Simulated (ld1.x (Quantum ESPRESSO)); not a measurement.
**titanium (Ti): TM pseudisation with PBEsol, scalar-relativistic reference atom.**

| Quantity | Value |
| --- | --- |
| Element | titanium (Ti) |
| Generator | ld1.x (Quantum ESPRESSO) 7.5 |
| Type | norm-conserving Troullier–Martins (Kleinman–Bylander form) |
| Functional | PBEsol |
| Relativity | scalar-relativistic |
| Frozen core | [Ar] |
| Valence charge | 4 |
| Reference configuration | 3d2.5 4s1.5 4p0 |
| Partial waves | 4s (bound): rc 2.70 bohr; 4p (bound, empty): rc 2.80 bohr; 3d (bound): rc 2.10 bohr |
| Local potential | all-electron potential smoothed inside 1.65 bohr (lloc = -1) |
| Core correction | none |

All-electron outer shells of the reference configuration (PBEsol, scalar-relativistic, ld1.x):

```tsv
shell	level (eV)	outermost node (bohr)	outermost maximum (bohr)
3s	-60.56	0.40	0.87
3p	-36.97	0.37	0.90
4s	-4.05	1.25	2.99
3d	-2.90	–	1.00
4p	-1.24	1.40	3.99
```

Results:

```
Cutoffs needed           : 50 Ry and 55 Ry (the cutoffs (Ry, on a coarse ladder) from which the occupation-weighted sum of valence levels, in a spherical-Bessel basis at the reference potential, stays within 10 and 1 mRy of its value at 400 Ry)
Ghost test               : ghost state, extra bound levels that the all-electron valence spectrum of the same l lacks: s at -33.0 eV; a true bound ghost makes a file unfit for plane-wave use (spherical-Bessel basis up to 400 Ry, 20 bohr box)
Largest excitation error : +298 meV (all-electron minus pseudo) for 3d1 4s0 4p0, out of 7 test configurations
```

Generation and tests took about 2.7 s on one core of a shared server CPU.
